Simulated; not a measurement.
Isoelectronic series with 15 electrons, all held in the configuration [Ne] 3s2 3p3, which need not be the ground one along the series. All-electron calculation, scalar-relativistic Kohn-Sham, BLYP, spin-polarised, spherical densities, finite nucleus; open shells are filled with parallel spins first (spin-orbit coupling, left out, can overturn this in heavy ions); Fermi nuclear charge, rms radius of each element as measured or else 0.836 A^(1/3) + 0.57 fm. Program: a radial shooting solver on a logarithmic mesh with Libxc functionals. Total energies (hartree) and orbital eigenvalues (Ry) (* marks an orbital that is empty in some or all of the ions):

ion    E (hartree)   3p down*      3p up    3s down      3s up
Rn71+  -17247.6890  -649.2730  -652.4677  -706.6165  -709.8395
Fr72+  -17711.9703  -667.6263  -670.8670  -727.8240  -731.0947
Ra73+  -18184.5066  -686.2683  -689.5551  -749.4585  -752.7771
Ac74+  -18665.7560  -705.2004  -708.5336  -771.5402  -774.9069
Th75+  -19155.0661  -724.4257  -727.8054  -794.0488  -797.4638
Pa76+  -19653.8845  -743.9445  -747.3710  -817.0412  -820.5046
U77+   -20160.6687  -763.7610  -767.2345  -840.4640  -843.9760
Np78+  -20677.7604  -783.8745  -787.3952  -864.4086  -867.9695
Pu79+  -21202.8826  -804.2901  -807.8583  -888.7935  -892.4033
Am80+  -21738.1856  -825.0077  -828.6236  -913.7043  -917.3633
Cm81+  -22283.8260  -846.0294  -849.6933  -939.1522  -942.8606
Bk82+  -22838.8777  -867.3589  -871.0710  -965.1060  -968.8638
Cf83+  -23403.8667  -888.9979  -892.7586  -991.5904  -995.3979
Es84+  -23979.3781  -910.9484  -914.7579  -1018.634  -1022.491
Fm85+  -24565.2500  -933.2133  -937.0718  -1046.234  -1050.141
Md86+  -25162.2263  -955.7942  -959.7022  -1074.427  -1078.384
No87+  -25770.3404  -978.6940  -982.6516  -1103.220  -1107.227
Lr88+  -26389.3683  -1001.916  -1005.923  -1132.608  -1136.666
Rf89+  -27020.5627  -1025.460  -1029.519  -1162.650  -1166.757
Db90+  -27663.7737  -1049.332  -1053.441  -1193.345  -1197.503
Sg91+  -28319.3263  -1073.532  -1077.692  -1224.714  -1228.922
Bh92+  -28987.5626  -1098.064  -1102.275  -1256.777  -1261.035
Hs93+  -29669.1097  -1122.930  -1127.193  -1289.568  -1293.876
Mt94+  -30362.8249  -1148.134  -1152.450  -1323.045  -1327.402

Cost: 24 timed runs behind this took 0.11 to 0.12 s of wall time each (median 0.12 s), on one thread (processor not recorded).
